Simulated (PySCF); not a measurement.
# Finite-field polarisability of Po⁻ (polonium, charge -1)

[Xe] 4f14 5d10 6s2 6p5, 2P determinant. Calculation: PySCF 2.14, in aug-cc-pVDZ-PP with ECP60MDF (5s4p3d, 32 functions); a scalar-relativistic core potential. Frozen: 5s2 5p6 5d10. Energy changes in a uniform field (μhartree):

```tsv
axis	F (au)	HF	MP2	CCSD	CCSD(T)
x	0.0018	-99.860	-102.723	-103.830	-104.365
x	0.0036	-399.595	-411.055	-415.496	-417.638
y	0.0015	-97.648	-102.459	-104.743	-106.061
y	0.003	-390.750	-409.959	-419.124	-424.390
z	0.0015	-97.648	-102.459	-104.743	-106.061
z	0.003	-390.750	-409.959	-419.124	-424.390
```

**Question.** Derive α along x at CCSD(T) from the two fields.

**Answer.** With ΔE = −αF²/2 − γF⁴/24, α = −(16 ΔE(F) − ΔE(2F))/(6F²) = 64.41 bohr³.

**Question.** And the mean polarisability at each level?

**Answer.** HF 78.40, MP2 81.84, CCSD 83.42, CCSD(T) 84.32 bohr³.

The polarisability of an anion needs two sets of diffuse s and p functions; this basis lacks them, so these values show the method and not the converged property.

Spin-orbit coupling, absent here, splits the open shell strongly.

A double-zeta set is small for polarisabilities.
